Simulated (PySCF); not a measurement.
Partial charges of Ga(OCMe2)Cl3

Ga(OCMe2)Cl3, C₃H₆Cl₃GaO.
Z-matrix (Å and degrees, PBE0-D3(BJ)/def2-SVP geometry), rows numbered from 1:
```
Ga
O   1  2.0160
C   2  1.2347  1  130.86
C   3  1.4866  2  118.47  1   177.09
C   3  1.4852  2  121.78  1    -2.50
H   4  1.1017  3  109.55  2   124.28
H   4  1.1026  3  108.81  2  -119.75
H   4  1.0959  3  110.96  2     1.76
H   5  1.1037  3  108.12  2    57.99
H   5  1.1031  3  108.46  2   -55.98
H   5  1.0957  3  112.87  2  -179.20
Cl  1  2.1662  2  100.93  3    61.59
Cl  1  2.1666  2  100.11  3   -56.58
Cl  1  2.1405  2  101.84  3  -176.44
```

Density: PBE0/pcSseg-1 (pcSseg-2 on Ga) (PySCF); schemes: Mulliken, IAO, Hirshfeld and ESP-fitted. Isolated species at its PBE0-D3(BJ)/def2-SVP geometry (one conformer only). The calculation is non-relativistic, for gallium too.

Do the Mulliken, IAO, Hirshfeld and ESP-fitted schemes agree on where the charge is highest?

The schemes don't all agree: Mulliken Ga1 (+0.556); IAO Ga1 (+0.767); Hirshfeld Ga1 (+0.398); ESP-fitted C3 (+0.764).

For which atoms does the sign change between the 4 schemes (beyond +0.03 e in one, beyond −0.03 e in another)?

For none.

At which atom do the 4 schemes differ most?

At C3: from +0.187 (Mulliken) to +0.764 e (ESP-fitted), 0.577 e apart.

What partial charge does each atom carry?

In e:

```tsv
atom	environment	Mulliken	IAO	Hirshfeld	ESP-fitted
Ga1	gallium bonded to 3 Cl and O	+0.556	+0.767	+0.398	+0.428
O2	oxygen bonded to C and Ga	-0.444	-0.366	-0.144	-0.408
C3	carbon bonded to 2 C and O	+0.187	+0.452	+0.232	+0.764
C4	carbon bonded to C and 3 H	-0.254	-0.451	-0.100	-0.535
C5	carbon bonded to C and 3 H	-0.290	-0.473	-0.114	-0.562
H6	hydrogen on C4	+0.165	+0.179	+0.074	+0.168
H7	hydrogen on C4	+0.168	+0.182	+0.075	+0.169
H8	hydrogen on C4	+0.169	+0.181	+0.067	+0.175
H9	hydrogen on C5	+0.199	+0.201	+0.056	+0.173
H10	hydrogen on C5	+0.198	+0.200	+0.058	+0.173
H11	hydrogen on C5	+0.146	+0.162	+0.063	+0.171
Cl12	chlorine bonded to Ga	-0.274	-0.353	-0.223	-0.247
Cl13	chlorine bonded to Ga	-0.277	-0.356	-0.222	-0.252
Cl14	chlorine bonded to Ga	-0.249	-0.324	-0.221	-0.217
```

Mean size of the charges over all atoms: IAO 0.332 e, ESP-fitted 0.317 e, Mulliken 0.255 e, Hirshfeld 0.146 e. Each set sums to the total charge, 0, to within 0.001 e. The Hirshfeld scheme divides the density at each point in proportion to the densities of the neutral, spherically averaged free atoms. The Mulliken scheme gives each basis function's population to the atom it is centred on and halves the overlap population of two atoms between them.

How closely do the schemes follow one another over all atoms?

Correlation coefficient and root-mean-square difference: Mulliken with IAO 0.97, 0.123 e; IAO with Hirshfeld 0.95, 0.210 e; IAO with ESP-fitted 0.93, 0.137 e; Mulliken with Hirshfeld 0.92, 0.134 e; Mulliken with ESP-fitted 0.86, 0.191 e; Hirshfeld with ESP-fitted 0.83, 0.241 e.

Sum the charges by element, for elements with more than one atom.

```tsv
element	atoms	Mulliken	IAO	Hirshfeld	ESP-fitted
C	3	-0.357	-0.472	+0.019	-0.333
H	6	+1.045	+1.104	+0.393	+1.029
Cl	3	-0.800	-1.033	-0.666	-0.717
```

The run behind these numbers computed NMR shieldings as well. Hardware: an Arm Neoverse V1 with one thread, no GPU, shared host with 32 logical CPUs at a one-minute load of 24. Cost: 68 s (grids of density and orbitals included), 1.5 GiB resident at most.
